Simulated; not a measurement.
Hs0.5+, 107.5 electrons, occupied as [Hg] 5f14 6p(up 3, down 2.5) 6d6 7s2 (fractional occupations, a model configuration).

All-electron calculation, scalar-relativistic Kohn-Sham, r2SCAN, spin-polarised, spherical densities, finite nucleus; open shells are filled with parallel spins first (spin-orbit coupling, left out, can overturn this in heavy ions); meta-GGA in the generalised Kohn-Sham scheme; Fermi nuclear charge, rms radius 5.97 fm (estimated from 0.836 A^(1/3) + 0.57 fm). Program: a radial shooting solver on a logarithmic mesh with Libxc functionals.

Energy parts (hartree):
total: -42529.7132
kinetic: 54627.5084
electron-nucleus: -111836.2119
Hartree: 15314.9378
exchange-correlation: -635.9476

Orbitals (lengths in bohr, moments of r in powers of bohr; <r^-3> diverges for s and p1/2):
\begin{tabular}{lrrrrrr}
orbital & occ. & eigenvalue (hartree) & <r^2> & <r^4> & <1/r> & <r^-3> \\ \hline
1s up & 1 & -6405.681 & 0.0001598 & 7.846e-08 & 170.6 & - \\
1s down & 1 & -6405.679 & 0.0001598 & 7.846e-08 & 170.6 & - \\
2s up & 1 & -1282.622 & 0.002333 & 9.792e-06 & 40.33 & - \\
2s down & 1 & -1282.615 & 0.002333 & 9.792e-06 & 40.33 & - \\
2p up & 3 & -988.1661 & 0.002341 & 0.00001108 & 29.85 & 97510 \\
2p down & 3 & -988.1593 & 0.002341 & 0.00001108 & 29.85 & 97510 \\
3s up & 1 & -340.8801 & 0.01509 & 0.0003462 & 14.51 & - \\
3s down & 1 & -340.8788 & 0.01509 & 0.0003462 & 14.51 & - \\
3p up & 3 & -261.6764 & 0.01763 & 0.0004874 & 11.66 & 25300 \\
3p down & 3 & -261.6748 & 0.01763 & 0.0004874 & 11.66 & 25300 \\
3d up & 5 & -209.6190 & 0.01499 & 0.0003899 & 10.55 & 2336 \\
3d down & 5 & -209.6147 & 0.01499 & 0.0003900 & 10.55 & 2336 \\
4s up & 1 & -95.63971 & 0.06765 & 0.006515 & 6.351 & - \\
4s down & 1 & -95.63431 & 0.06765 & 0.006515 & 6.350 & - \\
4p up & 3 & -69.91567 & 0.08376 & 0.01015 & 5.277 & 7230 \\
4p down & 3 & -69.91171 & 0.08376 & 0.01014 & 5.277 & 7229 \\
4d up & 5 & -49.99481 & 0.09045 & 0.01239 & 4.731 & 626.9 \\
4d down & 5 & -49.98949 & 0.09044 & 0.01239 & 4.731 & 626.8 \\
4f up & 7 & -30.96047 & 0.08291 & 0.01166 & 4.375 & 146.3 \\
4f down & 7 & -30.95491 & 0.08290 & 0.01165 & 4.375 & 146.3 \\
5s up & 1 & -23.91090 & 0.2673 & 0.09916 & 2.971 & - \\
5s down & 1 & -23.89385 & 0.2674 & 0.09926 & 2.971 & - \\
5p up & 3 & -15.51700 & 0.3528 & 0.1755 & 2.469 & 1971 \\
5p down & 3 & -15.50388 & 0.3530 & 0.1756 & 2.468 & 1969 \\
5d up & 5 & -8.39256 & 0.4600 & 0.3129 & 2.102 & 149.2 \\
5d down & 5 & -8.38113 & 0.4594 & 0.3112 & 2.102 & 149.2 \\
5f up & 7 & -1.83545 & 0.7574 & 1.025 & 1.627 & 23.37 \\
5f down & 7 & -1.80994 & 0.7426 & 0.9701 & 1.637 & 23.62 \\
6s up & 1 & -4.14488 & 1.187 & 2.003 & 1.313 & - \\
6s down & 1 & -4.08418 & 1.164 & 1.917 & 1.327 & - \\
6p up & 3 & -2.02605 & 1.890 & 5.280 & 1.005 & 348.1 \\
6p down & 2.5 & -1.91218 & 1.846 & 5.063 & 1.021 & 363.3 \\
6d up & 5 & -0.41737 & 4.398 & 33.77 & 0.6602 & 13.68 \\
6d down & 1 & -0.29493 & 5.000 & 47.79 & 0.6362 & 12.80 \\
7s up & 1 & -0.47282 & 7.574 & 86.43 & 0.4909 & - \\
7s down & 1 & -0.39500 & 8.666 & 115.5 & 0.4533 & - \\
\end{tabular}

The highest occupied level is 6d down at -8.025 eV. Summed over all electrons, <r^2> = 76.62 bohr^2, which gives a Langevin (diamagnetic) susceptibility term of -60.7 x 10^-6 cm^3/mol. The spin density at the nucleus is 50.1 e/bohr^3 (1s -4.5, 2s -9.9, 3s 11.3, 4s 17.5, 5s 5.7, 6s -235.3, 7s 265.3). The density falls to 0.001 e/bohr^3 at r = 4.42 bohr. The electron density at the nucleus is 2.82e+07 e/bohr^3 (large components only). Spin moment in Bohr magnetons: 4.5.

The run behind this took 0.34 s of wall time on one thread (processor not recorded).
